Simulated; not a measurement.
Reaction (formal exchange of groups at a Ga–C bond): `C[CH](C)[Ga]([CH3])[Cl]` + `C=CCC#N` → `[CH3][Ga]([Cl])[C]#N` + `C=CCC(C)C`

Program: an electronic-structure code. Geometries: PBE0-D4/def2-TZVP. ΔE: electronic, gas phase. CCSD(T)/CBS is the MP2 limit (def2-TZVPP, def2-QZVPP) plus CCSD(T) − MP2 in def2-TZVPP, frozen cores. DFT in def2-TZVPP. B3LYP here is the variant with VWN-RPA as its local correlation; programs differ in this. For Ga outer-core shells are correlated without core-valence functions, which leaves a few kJ/mol of doubt a bond. Scalar relativity is left out up to krypton. One conformer a species, not always the lowest.

```
             level  ΔE (kJ/mol)  difference from CCSD(T)/CBS
            PBE-D4        -22.5                         11.9
         r2SCAN-D4        -30.5                          3.9
           PBE0-D4        -27.5                          6.9
          B3LYP-D4        -29.2                          5.2
           ωB97X-V        -36.7                         -2.3
               PBE        -22.6                         11.8
            r2SCAN        -30.3                          4.1
              PBE0        -27.7                          6.7
             B3LYP        -29.8                          4.6
    MP2/def2-TZVPP        -40.4                         -6.0
SCS-MP2/def2-TZVPP        -43.2                         -8.8
   CCSD/def2-TZVPP        -42.3                         -7.9
     HF/def2-QZVPP        -48.3                        -13.9
      HF/CBS(def2)        -48.4                        -14.0
     MP2/CBS(def2)        -32.9                          1.5
    CCSD/CBS(def2)        -34.8                         -0.4
       CCSD(T)/CBS        -34.4                            0
```

Largest T1 diagnostic among the species: 0.012.

In def2-TZVPP, CCSD(T) changes the Hartree–Fock value by +6.1 kJ/mol (the triples alone add +0.4 kJ/mol) and MP2 changes it by +7.6 kJ/mol. From PBE to PBE0 (25 % exact exchange), in def2-TZVPP and without D4, ΔE moves by −5.1 kJ/mol.

CCSD(T)/CBS has its own doubt, a few kJ/mol and more with outer-core shells, so smaller differences from it don't rank the levels.

Wall times of runs on species here (8 to 18 atoms): PBE-D4/def2-TZVPP single point (4 runs), 1.9 to 3.5 s each on 2 to 4 threads, plus one NVIDIA H100 GPU for 2 of the runs; B3LYP-D4/def2-TZVPP single point (4 runs), 2 to 6 s each on 2 to 4 threads, plus one NVIDIA H100 GPU for 2 of the runs; MP2/def2-QZVPP single point (4 runs), 6.5 to 34 s each on 2 to 4 threads, plus one NVIDIA H100 GPU for 2 of the runs; PBE0-D4/def2-TZVP vibrational analysis (2 runs), 1.7 to 2 min each on 3 to 4 threads, plus one NVIDIA H100 GPU for one of the runs. The processor was AMD EPYC 7R13 (where recorded). Some hosts and some GPUs were shared, so the times are rough. The program was a development build.
